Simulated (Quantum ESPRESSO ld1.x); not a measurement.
Results of a calculation; reference values are marked as such.
W XI, configuration [Kr] 4d10 4f14 5s2 5p2 (the NIST ground configuration). Level of theory: scalar-relativistic Kohn-Sham, LDA (Slater exchange, VWN5 correlation), spin-polarised, spherical densities, point nucleus; open shells are filled with parallel spins first (ld1.x of Quantum ESPRESSO 7.5).

Normalised radial functions P(r) = r R(r), r in bohr:

```
   r/bohr * 5s up (the largest magnitude, 1.2, reaches the edge; | marks zero)
 0.003003                             |  *
 0.003441                             |   *
 0.003942                             |   *
 0.004516                             |   *
 0.005174                             |   *
 0.005928                             |   *
 0.006792                             |    *
 0.007781                             |    *
 0.008915                             |    *
  0.01021                             |   *
   0.0117                             |   *
  0.01341                             |   *
  0.01536                             |  *
   0.0176                             | *
  0.02016                             |*
   0.0231                            *|
  0.02646                           * |
  0.03032                         *   |
  0.03473                        *    |
  0.03979                       *     |
  0.04559                      *      |
  0.05182                      *      |
  0.05936                      *      |
  0.06801                        *    |
  0.07792                          *  |
  0.08927                             |*
   0.1023                             |   *
   0.1172                             |      *
   0.1342                             |         *
   0.1538                             |         *
   0.1762                             |        *
   0.2019                             |    *
   0.2313                            *|
    0.265                      *      |
   0.3036                 *           |
   0.3478              *              |
   0.3985               *             |
   0.4565                    *        |
   0.5231                            *|
   0.5993                             |        *
   0.6866                             |                 *
   0.7866                             |                       *
    0.894                             |                          *
    1.024                             |                         *
    1.173                             |                      *
    1.344                             |                *
     1.54                             |           *
    1.765                             |      *
    2.022                             |  *
    2.316                             |*
    2.654                             |*
     3.04                             *
    3.483                             *
```

5s up: eigenvalue -234.81 eV, 4 radial nodes at r = 0.0218, 0.0872, 0.226, 0.530 bohr, <r> = 1.00 bohr, 90 % of the charge inside 1.42 bohr.

The run behind this took 0.76 s (wall time) on one thread (processor not recorded).
